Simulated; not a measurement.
Isolated molecules relaxed with PBE0-D4/def2-TZVP; ΔE leaves out vibrations. CCSD(T)/CBS adds triple-zeta CCSD(T) − MP2 to the extrapolated MP2 energy (def2 sets, frozen cores). This one scheme is used for every species. Functionals use def2-TZVPP. B3LYP here is the variant with VWN-RPA as its local correlation; programs differ in this. For Se outer-core shells are correlated without core-valence functions, which leaves a few kJ/mol of doubt a bond. Scalar relativity is left out up to krypton. Each species was taken in one conformer, which may not be the lowest.

Reaction (formal hydrolysis of the Si–Se bond): `CO[SiH](F)[Se]C` + H₂O → `CO[SiH](O)F` + `C[SeH]`

`CO[SiH](F)[Se]C`:

```xyz
13

C    -0.020    0.340    2.553
O     1.021    0.385    1.601
Si    0.926   -0.111    0.060
F     2.382    0.100   -0.541
Se   -0.637    1.086   -1.035
C    -0.818   -0.149   -2.545
H    -0.292   -0.693    2.792
H     0.336    0.827    3.461
H    -0.912    0.864    2.195
H     0.619   -1.556   -0.079
H     0.003   -0.008   -3.244
H    -0.846   -1.178   -2.189
H    -1.762    0.092   -3.029
```

H₂O:

Cartesian coordinates in Å:
```
O 0.161 0.237 0.264
H 0.490 -0.613 -0.037
H -0.652 0.377 -0.226
```

`CO[SiH](O)F`:

Z-matrix (Å, degrees):
```
C
O 1 1.412
H 1 1.091 2 108.1
H 1 1.095 2 111.2 3 -119.0
H 1 1.094 2 111.3 3 119.4
Si 2 1.623 1 125.5 3 -176.0
F 6 1.595 2 107.9 1 49.5
O 6 1.619 2 108.8 1 170.5
H 6 1.471 2 114.0 1 -68.9
H 8 0.958 6 118.6 2 -39.6
```

`C[SeH]`:

```xyz
6

C    -0.489   -0.009    0.244
Se    0.818   -0.504   -1.115
H    -0.150   -0.318    1.230
H    -1.401   -0.547   -0.009
H    -0.682    1.060    0.216
H     1.904    0.318   -0.566
```

| level | ΔE (kJ/mol) |
| --- | --- |
| B3LYP-D4 | -58.1 |
| PBE0 | -54.8 |
| B3LYP | -69.1 |
| HF/CBS(def2) | -85.2 |

Problem. What does CCSD(T)/CBS give? (An estimate is asked.)

Solution. The program gave: -53.1 kJ/mol. The listed levels differ from it by -5.0, -1.7, -16.0, -32.1 kJ/mol.

Largest T1 diagnostic among the species: 0.011.

From PBE to PBE0 (25 % exact exchange), in def2-TZVPP and without D4, ΔE moves by −4.0 kJ/mol. The D4 term adds +11.0 kJ/mol with B3LYP and +6.3 kJ/mol with PBE0; it sums over pairs of atoms, weighted by their polarisabilities, and B3LYP, whose exchange is more repulsive, gets the larger term.

CCSD(T)/CBS has its own doubt, a few kJ/mol and more with outer-core shells, so smaller differences from it don't rank the levels.

Wall-clock times of runs on species here (3 to 13 atoms): PBE0-D4/def2-TZVPP single point (4 runs), 0.2 to 2.4 s each on 2 to 4 threads, plus one NVIDIA H100 GPU for one of the runs; B3LYP-D4/def2-TZVPP single point (4 runs), 0.25 to 3.3 s each on 2 to 4 threads, plus one NVIDIA H100 GPU for one of the runs; CCSD(T)/def2-TZVPP single point (4 runs), 0.3 s to 2.1 min each on 2 to 4 threads, plus one NVIDIA H100 GPU for one of the runs; PBE0-D4/def2-TZVP relaxation (4 runs), 0.8 s to 1.7 min each on 2 to 4 threads, plus one NVIDIA H100 GPU for one of the runs; PBE0-D4/def2-TZVP vibrational analysis (3 runs), 0.8 s to 1.8 min each on 2 to 4 threads. The processor was AMD EPYC 7R13 (where recorded). Some hosts and some GPUs were shared, and the program was a development build.
